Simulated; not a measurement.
Reaction (ligand exchange at the Si–O bond): `B[SiH2]O[SiH2]F` + `CCO` → `B[SiH2]OCC` + `O[SiH2]F`

Gas-phase electronic energies from the program, PBE0-D4/def2-TZVP geometries. CBS: MP2 limit from def2 TZ/QZ plus the TZ coupled-cluster correction, frozen cores. Functionals use def2-TZVPP. B3LYP here is the variant with VWN-RPA as its local correlation; programs differ in this. One conformer a species, not always the lowest.

(1) Is it downhill or uphill in electronic energy at CCSD(T)/CBS, and by how much? (Best estimate.)

(2) What do these levels give: PBE-D4, r2SCAN-D4, PBE0-D4, ωB97X-V, PBE, r2SCAN, PBE0, B3LYP, HF/def2-TZVPP, MP2/def2-TZVPP, SCS-MP2/def2-QZVPP, CCSD/CBS(def2)? (Estimate.)

Largest T1 diagnostic among the species: 0.012.

## Answers

(1) The program gave: Uphill: ΔE = +0.17 eV.

(2) The calculation gave: PBE-D4 0.13, r2SCAN-D4 0.15, PBE0-D4 0.16, ωB97X-V 0.16, PBE 0.12, r2SCAN 0.15, PBE0 0.15, B3LYP 0.16, HF/def2-TZVPP 0.23, MP2/def2-TZVPP 0.14, SCS-MP2/def2-QZVPP 0.17, CCSD/CBS(def2) 0.18 eV.

In def2-TZVPP, CCSD(T) changes the Hartree–Fock value by −0.08 eV (the triples alone add −0.02 eV) and MP2 changes it by −0.09 eV.

Wall times of runs on species here (6 to 14 atoms): PBE-D4/def2-TZVPP single point (4 runs), 1.5 to 3.4 s each; CCSD(T)/def2-TZVPP single point (4 runs), 16 s to 5.1 min each. They ran on 2 to 4 threads of Arm Neoverse V2 (where recorded). Some hosts were shared, and the program was a development build.
